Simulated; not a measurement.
Kinetic energies: the exact non-interacting value of the Kohn-Sham orbitals and orbital-free approximations, as 100 (|E| - |E exact|)/|E exact|, negative where the magnitude is too small. Species: Rf2+ [Rn] 5f14 7s2; Lu3+ [Xe] 4f14; Cd [Kr] 4d10 5s2. Method: non-relativistic Kohn-Sham, PBE, spin-polarised, spherical densities, point nucleus; computed with a radial shooting solver on a logarithmic mesh with Libxc functionals. Every spin shell is full or empty, so the densities are truly spherical. Functionals are evaluated on that one density, not self-consistently.

\begin{tabular}{lrrr}
functional & Rf2+ & Lu3+ & Cd \\ \hline
exact (hartree) & 34334.7 & 13850.4 & 5464.79 \\
Thomas-Fermi & -4.23 & -4.86 & -5.35 \\
von Weizsacker & -67.60 & -63.09 & -57.89 \\
TF + vW & +28.17 & +32.05 & +36.76 \\
TF + vW/9 & -0.63 & -0.76 & -0.67 \\
TF + vW/5 & +2.25 & +2.52 & +3.07 \\
LC94 & +0.04 & -0.04 & +0.08 \\
APBEK & +0.06 & -0.01 & +0.13 \\
revAPBEK & +0.18 & +0.13 & +0.32 \\
Pearson & -0.75 & -0.93 & -0.92 \\
LKT & +14.43 & +16.62 & +19.49 \\
DePristo-Kress & -0.19 & -0.25 & -0.08 \\
Ernzerhof & -0.45 & -0.53 & -0.39 \\
\end{tabular}

Cost: 3 timed runs behind this needed 0.2 to 0.34 s of wall time each, on one thread (processor not recorded).
